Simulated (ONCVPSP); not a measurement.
## lutetium (Lu) ONCV: all-electron and pseudo phase curves

| Quantity | Value |
| --- | --- |
| Element | lutetium |
| Generator | ONCVPSP 4.0.1 |
| Type | optimised norm-conserving Vanderbilt (ONCV) |
| Functional | LDA (Perdew-Wang 92) |
| Relativity | fully relativistic |
| Frozen core | [Kr] 4d10 |
| Valence charge | 25 |
| Reference configuration | 4f14 5s2 5p6 5d1 6s1.5 6p0.5 |
| Partial waves | 5s+6s: rc 2.30 bohr, ncon 5, nbas 8, qcut 5 1/bohr, 2 projectors; 5p+6p: rc 2.70 bohr, ncon 4, nbas 9, qcut 4.1 1/bohr, 2 projectors; 5d: rc 2.55 bohr, ncon 4, nbas 9, qcut 6.7 1/bohr, 2 projectors, debl 3.7 Ha; 4f: rc 1.00 bohr, ncon 5, nbas 10, qcut 14.3 1/bohr, local |
| Local potential | the f channel |
| Core correction | none |

Open shells are filled in proportion to 2j + 1.

The phase is arctan(r·R′/R) of the radial function R(r), unwrapped; energies in Ha, scanned from -4 to 5 Ha. A pole is an energy at which the radial function vanishes at the test radius. The pseudo phase is shifted by a multiple of π to meet the all-electron one at the reference energy, and phase errors are pseudo minus all-electron; the curves can meet again beyond the range given. Levels narrower than the energy grid can be missing from the lists of poles.

```json
{"channel": "s", "radius (bohr)": "2.34", "reference energy (Ha)": "-0.19", "poles, all-electron": "-2.20, 2.37", "poles, pseudo": "-2.20, 2.24, 4.24", "unbroken range about the reference energy with phases within 0.05 rad": "below 2.9", "phase error 1 Ha above the reference energy (rad)": "-0.002"}
{"channel": "p3/2", "radius (bohr)": "2.75", "reference energy (Ha)": "-0.06", "poles, all-electron": "-1.05, 2.02", "poles, pseudo": "-1.05, 2.03", "unbroken range about the reference energy with phases within 0.05 rad": "below 3.4", "phase error 1 Ha above the reference energy (rad)": "+0.001"}
{"channel": "p1/2", "radius (bohr)": "2.75", "reference energy (Ha)": "-0.07", "poles, all-electron": "-1.33, 1.76", "poles, pseudo": "-1.33, 1.80", "unbroken range about the reference energy with phases within 0.05 rad": "below 2.9", "phase error 1 Ha above the reference energy (rad)": "+0.003"}
{"channel": "d5/2", "radius (bohr)": "2.59", "reference energy (Ha)": "-0.09", "poles, all-electron": "0.43, 3.90", "poles, pseudo": "0.43, 3.90", "unbroken range about the reference energy with phases within 0.05 rad": "the whole range", "phase error 1 Ha above the reference energy (rad)": "-0.000"}
{"channel": "d3/2", "radius (bohr)": "2.59", "reference energy (Ha)": "-0.10", "poles, all-electron": "0.39, 3.82", "poles, pseudo": "0.39, 3.82", "unbroken range about the reference energy with phases within 0.05 rad": "the whole range", "phase error 1 Ha above the reference energy (rad)": "-0.000"}
{"channel": "f7/2", "radius (bohr)": "1.02", "reference energy (Ha)": "-0.36", "poles, all-electron": "0.95", "poles, pseudo": "1.13", "unbroken range about the reference energy with phases within 0.05 rad": "-1.3 to 1.6", "phase error 1 Ha above the reference energy (rad)": "+0.014"}
{"channel": "f5/2", "radius (bohr)": "1.02", "reference energy (Ha)": "-0.42", "poles, all-electron": "0.85", "poles, pseudo": "1.13", "unbroken range about the reference energy with phases within 0.05 rad": "-0.9 to 1.2", "phase error 1 Ha above the reference energy (rad)": "+0.032"}
```

Note: ghosts flagged at negative energy: s at -677.1 eV, p3/2 at -294.7 eV, p1/2 at -214.1 eV; GHOST(+) flagged for s at 107.9 eV, d5/2 at 168.9 eV, d3/2 at 195.0 eV. A true bound ghost makes a file unfit for plane-wave use. The potential misses its own reference levels by up to 0.9 eV.

Phases in the p1/2 channel:

```json
{"E (Ha)": "-3.98", "all-electron": "1.413", "pseudo": "1.413"}
{"E (Ha)": "-3.74", "all-electron": "1.406", "pseudo": "1.406"}
{"E (Ha)": "-3.50", "all-electron": "1.399", "pseudo": "1.399"}
{"E (Ha)": "-3.26", "all-electron": "1.390", "pseudo": "1.390"}
{"E (Ha)": "-3.02", "all-electron": "1.379", "pseudo": "1.379"}
{"E (Ha)": "-2.78", "all-electron": "1.367", "pseudo": "1.367"}
{"E (Ha)": "-2.54", "all-electron": "1.352", "pseudo": "1.352"}
{"E (Ha)": "-2.30", "all-electron": "1.332", "pseudo": "1.332"}
{"E (Ha)": "-2.06", "all-electron": "1.304", "pseudo": "1.304"}
{"E (Ha)": "-1.82", "all-electron": "1.255", "pseudo": "1.256"}
{"E (Ha)": "-1.58", "all-electron": "1.100", "pseudo": "1.101"}
{"E (Ha)": "-1.34", "all-electron": "-1.553", "pseudo": "-1.553"}
{"E (Ha)": "-1.10", "all-electron": "-1.807", "pseudo": "-1.807"}
{"E (Ha)": "-0.86", "all-electron": "-1.902", "pseudo": "-1.902"}
{"E (Ha)": "-0.62", "all-electron": "-2.010", "pseudo": "-2.009"}
{"E (Ha)": "-0.38", "all-electron": "-2.185", "pseudo": "-2.184"}
{"E (Ha)": "-0.14", "all-electron": "-2.550", "pseudo": "-2.550"}
{"E (Ha)": "0.10", "all-electron": "-3.313", "pseudo": "-3.312"}
{"E (Ha)": "0.34", "all-electron": "-4.010", "pseudo": "-4.009"}
{"E (Ha)": "0.58", "all-electron": "-4.327", "pseudo": "-4.325"}
{"E (Ha)": "0.82", "all-electron": "-4.481", "pseudo": "-4.478"}
{"E (Ha)": "1.06", "all-electron": "-4.570", "pseudo": "-4.567"}
{"E (Ha)": "1.30", "all-electron": "-4.631", "pseudo": "-4.627"}
{"E (Ha)": "1.54", "all-electron": "-4.677", "pseudo": "-4.672"}
{"E (Ha)": "1.78", "all-electron": "-4.716", "pseudo": "-4.710"}
{"E (Ha)": "2.02", "all-electron": "-4.752", "pseudo": "-4.743"}
{"E (Ha)": "2.26", "all-electron": "-4.789", "pseudo": "-4.776"}
{"E (Ha)": "2.50", "all-electron": "-4.831", "pseudo": "-4.811"}
{"E (Ha)": "2.74", "all-electron": "-4.886", "pseudo": "-4.854"}
{"E (Ha)": "2.98", "all-electron": "-4.970", "pseudo": "-4.910"}
{"E (Ha)": "3.22", "all-electron": "-5.127", "pseudo": "-4.998"}
{"E (Ha)": "3.46", "all-electron": "-5.544", "pseudo": "-5.165"}
{"E (Ha)": "3.70", "all-electron": "-6.653", "pseudo": "-5.594"}
{"E (Ha)": "3.94", "all-electron": "-7.323", "pseudo": "-6.647"}
{"E (Ha)": "4.18", "all-electron": "-7.543", "pseudo": "-7.300"}
{"E (Ha)": "4.42", "all-electron": "-7.643", "pseudo": "-7.526"}
{"E (Ha)": "4.66", "all-electron": "-7.702", "pseudo": "-7.632"}
{"E (Ha)": "4.90", "all-electron": "-7.741", "pseudo": "-7.694"}
```

The ONCVPSP run behind this took 9.9 s of wall time on one thread (processor not recorded). Launch command: `oncvpspr.x < Lu.dat > Lu.out`.
